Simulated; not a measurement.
The numbers below are computed, except where a source is named.
All-electron atom: K3+ in [Ne] 3s2 3p4. Level of theory: non-relativistic Kohn-Sham, PBE, spin-polarised, spherical densities, point nucleus; open shells are filled with parallel spins first (a radial shooting solver on a logarithmic mesh with Libxc functionals).

Local quantities along the radius. ELF = 1/(1 + alpha^2) is the electron localisation function; alpha = (tau - tau_W)/tau_unif compares the Pauli kinetic energy density with that of the uniform gas (summed over spins); -r V(r) is the screened charge that the Kohn-Sham potential of spin up presents (atomic units); s = |grad rho|/(2 (3 pi^2)^(1/3) rho^(4/3)) is the reduced gradient; r v_xc is r times the local exchange-correlation potential of spin up (hartree bohr).

r (bohr)    ELF    alpha  -r V(r)       s    r v_xc
0.003336  1.000  0.01189    18.84  0.3871  -0.08627
0.003761  1.000  0.01215    18.82  0.3891  -0.09271
0.00424   1.000  0.01246    18.79  0.3915  -0.09990
0.004781  1.000  0.01281    18.76  0.3941   -0.1079
0.005348  1.000  0.01318    18.73  0.3969   -0.1162
0.006029  1.000  0.01365    18.69  0.4003   -0.1259
0.006798  1.000  0.01420    18.64  0.4041   -0.1367
0.007604  1.000  0.01480    18.59  0.4081   -0.1478
0.008573  1.000  0.01556    18.54  0.4130   -0.1609
0.009666  1.000  0.01646    18.47  0.4186   -0.1752
0.0109    1.000  0.01754    18.40  0.4250   -0.1908
0.01219   1.000  0.01875    18.33  0.4318   -0.2066
0.01374   1.000  0.02033    18.24  0.4400   -0.2249
0.0155    1.000  0.02226    18.14  0.4495   -0.2446
0.01733   0.999  0.02449    18.03  0.4596   -0.2642
0.01954   0.999  0.02748    17.90  0.4720   -0.2864
0.02204   0.999  0.03129    17.76  0.4862   -0.3098
0.02484   0.999  0.03624    17.61  0.5026   -0.3341
0.02779   0.998  0.04226    17.45  0.5202   -0.3574
0.03133   0.997  0.05085    17.25  0.5419   -0.3826
0.03533   0.996  0.06263    17.04  0.5668   -0.4077
0.03951   0.994  0.07786    16.83  0.5936   -0.4303
0.04455   0.990   0.1010    16.58  0.6261   -0.4531
0.05023   0.982   0.1350    16.30  0.6630   -0.4738
0.05664   0.967   0.1861    16.00  0.7037   -0.4915
0.06335   0.938   0.2580    15.70  0.7439   -0.5048
0.07142   0.876   0.3755    15.36  0.7860   -0.5153
0.08053   0.764   0.5555    14.98  0.8200   -0.5221
0.09007   0.611   0.7983    14.61  0.8337   -0.5255
0.1016    0.436    1.138    14.19  0.8128   -0.5268
0.1145    0.308    1.498    13.73  0.7399   -0.5258
0.1291    0.251    1.729    13.25  0.6165   -0.5270
0.1444    0.256    1.705    12.78  0.4830   -0.5431
0.1628    0.324    1.445    12.29  0.3649   -0.5895
0.1836    0.451    1.102    11.78  0.3020   -0.6564
0.2053    0.593   0.8286    11.30  0.2936   -0.7203
0.2315    0.720   0.6238    10.76  0.3244   -0.7815
0.261     0.801   0.4983    10.20  0.3822   -0.8301
0.2943    0.844   0.4303    9.645  0.4596   -0.8619
0.3292    0.858   0.4071    9.130  0.5481   -0.8732
0.3712    0.846   0.4267    8.588  0.6625   -0.8632
0.4185    0.789   0.5174    8.061  0.7985   -0.8298
0.4681    0.651   0.7329    7.584  0.9365   -0.7825
0.5278    0.387    1.258    7.095   1.054   -0.7279
0.595     0.173    2.189    6.617   1.031   -0.6688
0.6709    0.109    2.857    6.125  0.7713   -0.5897
0.7504    0.154    2.345    5.817  0.4558   -0.6663
0.8461    0.363    1.326    5.561  0.2939   -0.8158
0.954     0.665   0.7101    5.257  0.3191   -0.9017
1.067     0.821   0.4671    4.981  0.4246   -0.9605
1.203     0.876   0.3755    4.698  0.5782   -0.9884
1.356     0.883   0.3647    4.433  0.7673   -0.9730
1.529     0.859   0.4046    4.188   1.008   -0.9131
1.711     0.807   0.4890    3.977   1.305   -0.8195
1.929     0.700   0.6544    3.777   1.749   -0.6984
2.175     0.522   0.9571    3.633   2.404   -0.5977
2.432     0.313    1.481    3.558   3.340   -0.5435
2.743     0.129    2.597    3.502   4.964   -0.4969
3.092     0.037    5.074    3.419   7.784   -0.4175
3.486     0.008    11.19    3.310   12.95   -0.3095
3.9       0.001    26.43    3.211   22.11   -0.2108
4.397     0.000    76.60    3.127   42.09   -0.1268

On this mesh the ELF has minima near r = 0.13, 0.67 bohr, which separate the shells, and maxima near 0.33 (0.86), 1.4 (0.88).

Timing: the calculation behind this took 0.09 s (wall time) on one thread of Arm Neoverse V2. The host was shared with other jobs, which can slow a run.
